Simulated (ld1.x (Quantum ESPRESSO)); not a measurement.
u(r) = r·R(r): atom against pseudo-atom (protactinium (Pa))

Columns: radius, all-electron u(r) and pseudo u(r) of the 5f shell (level -12.10 eV) of protactinium in the configuration [Rn] 5f1 6d2 7s2 7p0; PBE, non-relativistic, TM semilocal scheme, ld1.x (Quantum ESPRESSO) 7.5.

```tsv
r (bohr)	all-electron	pseudo
0.202	0.4503	-0.0213
0.405	0.1113	-0.2302
0.607	-0.5078	-0.6071
0.810	-0.8525	-0.8694
1.012	-0.9424	-0.9428
1.215	-0.8963	-0.8963
1.418	-0.7955	-0.7955
1.620	-0.6808	-0.6808
1.822	-0.5695	-0.5695
2.025	-0.4690	-0.4690
2.228	-0.3826	-0.3826
2.430	-0.3107	-0.3107
2.632	-0.2515	-0.2515
2.835	-0.2032	-0.2032
3.037	-0.1643	-0.1643
3.240	-0.1328	-0.1328
3.442	-0.1076	-0.1076
3.645	-0.0872	-0.0872
3.847	-0.0709	-0.0709
4.050	-0.0576	-0.0576
4.252	-0.0470	-0.0470
4.455	-0.0383	-0.0383
4.658	-0.0312	-0.0312
4.860	-0.0255	-0.0255
5.062	-0.0208	-0.0208
5.265	-0.0170	-0.0170
```

Question: How many radial nodes do the two functions have?

Answer: The all-electron 5f function has n − l − 1 = 1; the pseudo-wave has 0, since the states of the same l below it are removed with the core.

Question: At about which radius was the pseudo-wave matched?

Answer: 1.15 bohr, where the columns begin to agree (steps of 0.20 bohr).

Question: Is the pseudo-wave norm-conserving?

Answer: Yes: the TM semilocal scheme keeps the norm inside the radius equal to the all-electron one, which fixes the energy derivative of the logarithmic derivative at the level.

The run behind this took 1.6 s of wall time on one thread (processor not recorded).
